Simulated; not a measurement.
The cluster B₄H₃. Total charge 0; doublet. Geometry relaxed at B3LYP-D4/def2-TZVP.

```xyz
7

B     0.9068    0.3135    0.3616
B     0.9671    0.0298   -1.1307
B    -0.5147   -0.1779   -0.2053
B    -0.1435    0.2552    1.4591
H     1.1749   -0.1454   -2.2711
H    -1.5583   -0.5385   -0.6214
H    -0.8321    0.2633    2.4078
```

The structure comes from a short search, and lower isomers may exist.

(1) Estimate the harmonic wavenumbers at UKS B3LYP-D4/def2-TZVP (unscaled). Is this a minimum?

## Answers

(1) 185, 511, 552, 654, 670, 675, 724, 784, 786, 852, 1051, 1324, 2722, 2802, 2805 cm⁻¹. Yes, no mode is imaginary beyond noise. Zero-point energy 102.3 kJ/mol. Run time 43 s (4 threads of Arm Neoverse V1 on a shared host).
